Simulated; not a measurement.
Species: Np III. Configuration: [Rn] 5f5.

All-electron calculation, Dirac Kohn-Sham, PBE, spin-unpolarised, spherical densities, point nucleus; open shells fill j = l - 1/2 first. Program: a radial shooting solver on a logarithmic mesh with Libxc functionals.

Energy parts (eV):
| part | energy |
|---|---|
| total | -785834.45 |
| kinetic | 970439.48 |
| electron-nucleus | -2034684.67 |
| Hartree | 291699.57 |
| exchange-correlation | -13288.82 |

Orbitals (lengths in bohr, moments of r in powers of bohr; r(max) is where P^2 peaks):
orbital  occ.  eigenvalue (eV)    r(max)
1s1/2       2        -118947.6  0.007950
2s1/2       2        -22312.08   0.04771
2p1/2       2        -21515.65   0.03396
2p3/2       4        -17473.42   0.04303
3s1/2       2        -5658.485    0.1348
3p1/2       2        -5297.914    0.1247
3p3/2       4        -4363.793    0.1427
3d3/2       4        -3798.109    0.1097
3d5/2       6        -3609.861    0.1144
4s1/2       2        -1457.933    0.2998
4p1/2       2        -1295.214    0.2958
4p3/2       4        -1050.363    0.3305
4d3/2       4        -792.8271    0.3181
4d5/2       6        -747.9795    0.3281
4f5/2       6        -409.3657    0.2784
4f7/2       8        -397.5708    0.2828
5s1/2       2        -332.4593    0.6216
5p1/2       2        -268.9183    0.6392
5p3/2       4        -210.3425    0.7113
5d3/2       4        -117.7608    0.7672
5d5/2       6        -109.0945    0.7909
5f5/2       5         -14.3900     1.025
5f7/2       0         -13.5026     1.047
6s1/2       2         -59.7465     1.328
6p1/2       2         -41.6645     1.453
6p3/2       4         -32.4851     1.655

The highest occupied level is 5f5/2 at -14.390 eV. Summed over all electrons, <r^2> = 57.62 bohr^2, which gives a Langevin (diamagnetic) susceptibility term of -45.6 x 10^-6 cm^3/mol.

Cost: the run behind this took 0.29 s of wall time on one thread (processor not recorded).
